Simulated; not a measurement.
Reactions of CH4BrFGe, SMILES `[CH3][GeH]([F])[Br]`.

Gas-phase electronic energies from the program, PBE0-D4/def2-TZVP geometries. CBS: MP2 limit from def2 TZ/QZ plus the TZ coupled-cluster correction, frozen cores. This one scheme is used for every species. Functionals use def2-TZVPP. Open shells (•) are unrestricted, without spin–orbit coupling. Elements past krypton have def2 core potentials. For Br, Ge, I, Se, Sn outer-core shells are correlated without core-valence functions, which leaves a few kJ/mol of doubt a bond. Scalar relativity is left out up to krypton. One conformer a species, not always the lowest.

```json
{"reaction": "`[CH3][GeH]([F])[Br]` + disiloxane → `[CH3][GeH2][F]` + `[SiH3]O[SiH2]Br`", "ωB97M-V (kcal/mol)": "-3.2", "B2PLYP (kcal/mol)": "-2.4", "CCSD(T)/CBS(def2) (kcal/mol)": "-3.7"}
{"reaction": "`[CH3][GeH]([F])[Br]` + `BB[SiH2]F` → `[CH3][GeH]([F])[SiH2]F` + `BBBr`", "ωB97M-V (kcal/mol)": "1.5", "B2PLYP (kcal/mol)": "0.6", "CCSD(T)/CBS(def2) (kcal/mol)": "-0.3"}
{"reaction": "`[CH3][GeH]([F])[Br]` + `[CH3][SnH]([F])[NH]C(C)(C)C` → `[CH3][GeH]([F])[NH]C(C)(C)C` + `[CH3][SnH]([F])[Br]`", "ωB97M-V (kcal/mol)": "-10.9", "B2PLYP (kcal/mol)": "-10.9", "CCSD(T)/CBS(def2) (kcal/mol)": "-10.8"}
{"reaction": "`[CH3][GeH]([F])[Br]` + H₂Se → `[CH3][GeH]([F])[SeH]` + HBr", "ωB97M-V (kcal/mol)": "6.4", "B2PLYP (kcal/mol)": "6.3", "CCSD(T)/CBS(def2) (kcal/mol)": "5.6"}
{"reaction": "`[CH3][GeH]([F])[Br]` + tert-butylamine → `[CH3][GeH]([F])[NH]C(C)(C)C` + HBr", "ωB97M-V (kcal/mol)": "15.9", "B2PLYP (kcal/mol)": "17.0", "CCSD(T)/CBS(def2) (kcal/mol)": "14.7"}
{"reaction": "`[CH3][GeH]([F])[Br]` + `CC(Cl)Cl` → `CCC(Cl)Cl` + `[F][GeH2][Br]`", "ωB97M-V (kcal/mol)": "11.3", "B2PLYP (kcal/mol)": "12.0", "CCSD(T)/CBS(def2) (kcal/mol)": "11.9"}
{"reaction": "`[CH3][GeH]([F])[Br]` + `[SiH3]`• → `[CH3][Ge]([F])[Br]`• + SiH₄", "ωB97M-V (kcal/mol)": "-11.1", "B2PLYP (kcal/mol)": "-9.9", "CCSD(T)/CBS(def2) (kcal/mol)": "-7.5"}
{"reaction": "`[CH3][GeH]([F])[Br]` + `[CH3]`• → `[CH3][Ge]([F])[Br]`• + CH₄", "ωB97M-V (kcal/mol)": "-26.6", "B2PLYP (kcal/mol)": "-25.8", "CCSD(T)/CBS(def2) (kcal/mol)": "-23.1"}
{"reaction": "`[CH3][GeH]([F])[Br]` + `[GeH3][I]` → `[CH3][GeH]([F])[GeH3]` + `BrI`", "ωB97M-V (kcal/mol)": "45.0", "B2PLYP (kcal/mol)": "45.0", "CCSD(T)/CBS(def2) (kcal/mol)": "43.9"}
{"reaction": "`[CH3][GeH]([F])[Br]` + `CC(F)(F)Cl` → `[F][GeH]([Cl])[Br]` + `CC(C)(F)F`", "ωB97M-V (kcal/mol)": "-24.6", "B2PLYP (kcal/mol)": "-25.1", "CCSD(T)/CBS(def2) (kcal/mol)": "-24.6"}
```

Largest T1 diagnostic: 0.015, for `[SiH3]`•.

Wall-clock times of runs on species here (2 to 22 atoms): PBE0-D4/def2-TZVPP single point (28 runs), 0.25 to 7 s each on 2 to 6 threads, plus one NVIDIA H100 GPU for 2 of the runs; wB97M-V/def2-TZVPP single point (28 runs), 0.9 to 21 s each on 2 to 6 threads, plus one NVIDIA H100 GPU for 2 of the runs; PBE0-D4/def2-TZVP relaxation (28 runs), 0.85 to 42 s each on 2 to 6 threads, plus one NVIDIA H100 GPU for 6 of the runs; PBE0-D4/def2-TZVP vibrational analysis (24 runs), 1.7 s to 5.1 min each on 2 to 4 threads, plus one NVIDIA H100 GPU for 2 of the runs. They ran on various AMD EPYC, Arm Neoverse and Intel Xeon processors (where recorded). Some hosts and some GPUs were shared, so the times are rough. The program was a development build.
